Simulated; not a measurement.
Reactions of CH4BClOS, SMILES `COB(S)Cl`.

Gas-phase electronic energies from the program, PBE0-D4/def2-TZVP geometries. CCSD(T)/CBS is the MP2 limit (def2-TZVPP, def2-QZVPP) plus CCSD(T) − MP2 in def2-TZVPP, frozen cores. This one scheme is used for every species. For Ge, Se outer-core shells are correlated without core-valence functions, which leaves a few kJ/mol of doubt a bond. Scalar relativity is left out up to krypton. Each species was taken in one conformer, which may not be the lowest.

**Question.** Order these by ΔE at CCSD(T)/CBS, lowest first. (An estimate is asked.)
A. `COB(S)Cl` + H₂ → `COBS` + HCl
B. `COB(S)Cl` + `BF` → `COBCl` + `FBS`
C. `COB(S)Cl` + `F[CH2][GeH2][SH]` → `COB(S)S` + `F[CH2][GeH2][Cl]`
D. `COB(S)Cl` + `ClC=[Se]` → `COB(Cl)Cl` + `SC=[Se]`
E. `COB(S)Cl` + `BN[SiH2]O` → `BN[SiH2]OC` + `OB(S)Cl`
F. `COB(S)Cl` + `[BH2][AlH][OH]` → `BB(Cl)OC` + `[OH][AlH][SH]`

**Answer.** F (-65.0 kJ/mol), D (-53.8 kJ/mol), B (-18.9 kJ/mol), C (-1.8 kJ/mol), E (+9.2 kJ/mol), A (+62.9 kJ/mol).

Largest T1 diagnostic: 0.017, for `SC=[Se]`.

Wall times of runs on species here: PBE0-D4/def2-TZVP vibrational analysis (13 runs), 0.15 s to 2.5 min each. They ran on 2 threads of Arm Neoverse V1 or Arm Neoverse V2 (where recorded). Some shared hosts; development build.
